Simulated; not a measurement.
Results of a calculation; reference values are marked as such.
Am68+, 27 electrons, occupied as [Ne] 3s1 3p6 3d9 4d1 (not the ground configuration). Code: a radial shooting solver on a logarithmic mesh with Libxc functionals. Model: scalar-relativistic Kohn-Sham, exchange-only LDA, spin-polarised, spherical densities, point nucleus; open shells are filled with parallel spins first (spin-orbit coupling, left out, can overturn this in heavy ions).

Unscreened Slater integrals over Kohn-Sham orbitals (hartree). They are taken over the spin-up orbitals. Empty in this configuration: 4s.

| integral | value |
|---|---|
| F0(4d,4d) | 3.2943 |
| F2(4d,4d) | 1.6623 |
| F4(4d,4d) | 1.1363 |
| F0(4d,3d) | 4.1726 |
| F2(4d,3d) | 1.3251 |
| F4(4d,3d) | 0.68362 |
| G0(4d,3d) | 0.41302 |
| G2(4d,3d) | 0.54443 |
| G4(4d,3d) | 0.43471 |
| F0(4d,3p) | 4.0585 |
| F2(4d,3p) | 1.3200 |
| G1(4d,3p) | 0.33071 |
| G3(4d,3p) | 0.34943 |
| F0(4d,3s) | 4.0800 |
| G2(4d,3s) | 0.31114 |
| F0(4d,4s) | 3.3166 |
| G2(4d,4s) | 1.6300 |
| F0(3d,3d) | 7.1095 |
| F2(3d,3d) | 3.6613 |
| F4(3d,3d) | 2.3652 |
| F0(3d,3p) | 6.6458 |
| F2(3d,3p) | 3.1922 |
| G1(3d,3p) | 3.4435 |
| G3(3d,3p) | 2.2950 |
| F0(3d,3s) | 6.7453 |
| G2(3d,3s) | 2.8405 |
| F0(3d,4s) | 4.1688 |
| G2(3d,4s) | 0.42278 |
| F0(3p,3p) | 6.3850 |
| F2(3p,3p) | 3.1776 |
| F0(3p,3s) | 6.4548 |
| G1(3p,3s) | 4.2122 |
| F0(3p,4s) | 4.0928 |
| G1(3p,4s) | 0.43748 |
| F0(3s,3s) | 6.5413 |
| F0(3s,4s) | 4.1130 |
| G0(3s,4s) | 0.33512 |
| F0(4s,4s) | 3.3517 |

Derived for the open shells (J is the average intra-shell exchange parameter used in DFT+U). 3d: Racah B = F2/49 - 5 F4/441 = 0.04790 hartree, C = 35 F4/441 = 0.1877 hartree, C/B = 3.92, F4/F2 = 0.646, J = (F2 + F4)/14 = 0.4305 hartree. 4d: Racah B = F2/49 - 5 F4/441 = 0.02104 hartree, C = 35 F4/441 = 0.09018 hartree, C/B = 4.29, F4/F2 = 0.684, J = (F2 + F4)/14 = 0.1999 hartree.

The run behind this took 0.16 s of wall time on one thread (processor not recorded).
